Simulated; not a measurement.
Ionisation ladder of protactinium, from Pa to Pa3+. Each ion is in the ground configuration listed by NIST, and IE = E(next ion) - E(this ion). Method: scalar-relativistic Kohn-Sham, BLYP, spin-unpolarised, spherical densities, finite nucleus; Fermi nuclear charge, rms radius 5.6995 fm; computed with a radial shooting solver on a logarithmic mesh with Libxc functionals.

species,configuration,E (hartree),"IE, Delta-SCF (eV)","IE, NIST (eV)",kind,error (eV)
Pa,[Rn] 5f2 6d1 7s2,-27191.8229,5.224,5.9,semi-emp.,-0.666
Pa+,[Rn] 5f2 7s2,-27191.6309,13.132,11.9,semi-emp.,+1.232
Pa2+,[Rn] 5f2 6d1,-27191.1483,17.853,18.6,semi-emp.,-0.747
Pa3+,[Rn] 5f2,-27190.4922,30.833,30.9,semi-emp.,-0.067

Reference values: NIST Atomic Spectra Database (exp. = measured, semi-emp. = semi-empirical, theory = theoretical value adopted there). Errors are taken from the NIST values before rounding. The ionisation energy per charge of the ion left behind rises most, in proportion, at Pa3+ ([Rn] 5f2), from 5.951 to 7.708 eV. Against the entries that are not theoretical the mean signed error is -1.3 % and the largest -11.3 %. Spin polarisation and multiplet splitting are left out, so open shells lie too high by an amount that depends on their filling. Spin-orbit splitting is averaged out at the scalar-relativistic level.

Beside tabulated values, note that spin-unpolarised runs miss the spin-polarisation part of the exchange energy of open shells, and scalar-relativistic runs lack spin-orbit coupling.

Timing: 5 timed runs behind this took 0.2 to 4.1 s of wall time each (median 0.22 s), on one thread (processor not recorded).
